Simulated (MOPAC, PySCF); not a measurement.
Constitutional and geometric isomers with formula C3H8Si. All species are isolated molecules in the gas phase. One relaxed conformer stands for each flexible species; it need not be the lowest. Strings in code marks are SMILES.

Quantity: vertical ionisation energy (energy after one electron is removed minus that of the parent at the parent's geometry), in eV.

Level 1: ωB97X-D3(BJ)/def2-TZVP // PBE0-D3(BJ)/def2-TZVP (PySCF)
Level 2: PBE/6-31G* // PBE0-D3(BJ)/def2-TZVP (PySCF)
Level 3: minus the HOMO energy of AM1 // PBE0-D3(BJ)/def2-TZVP (MOPAC)
Level 4: minus the HOMO energy of PM6 // PBE0-D3(BJ)/def2-TZVP (MOPAC)

```tsv
species	level 2	level 3	level 4
`C=[Si](C)C`	7.80	8.66	7.74
`C[C@@H]1C[SiH2]1`	8.53	9.69	8.60
`CCC=[SiH2]` (C–C–C–Si torsion 119°)	8.10	8.84	7.84
`C=[SiH]CC` (C–Si–C–C torsion 0°)	8.18	8.90	7.94
`C[SiH]1CC1`	8.52	9.68	8.60
```

Q: What does level 1 give for each, and how far do the other levels lie from it on average?

A: 
- `C=[Si](C)C`: 7.92
- `C[C@@H]1C[SiH2]1`: 8.88
- `CCC=[SiH2]` (C–C–C–Si torsion 119°): 8.18
- `C=[SiH]CC` (C–Si–C–C torsion 0°): 8.24
- `C[SiH]1CC1`: 8.88
Mean absolute difference from level 1, which has limits of its own, over these rows (drawn at random from the members that have all these levels): level 2 0.190 eV, level 3 0.74 eV, level 4 0.273 eV.
